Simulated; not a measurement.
Harmonic frequencies (cm⁻¹) at PBE0-D4/def2-TZVP from the program: 128, 160, 172, 284, 294, 368, 581, 618, 1125, 1171, 1187, 1467, 1492, 1494, 2718, 3009, 3072, 3106.

Each molecule was computed in one conformer, which needn't be the lowest.

(1) Which molecule is it?
A. `[CH3][Ge][F]`
B. `[CH3][Ge][O][SiH3]`
C. `C[O][Ge][SH]`
D. `[CH3][Ge][OH]`

## Answers

(1) C.

Wall times of runs on species here: PBE0-D4/def2-TZVP vibrational analysis (4 runs), 39 s to 7.9 min each. They ran on 2 to 4 threads of Arm Neoverse V1 (where recorded). Some shared hosts; development build.
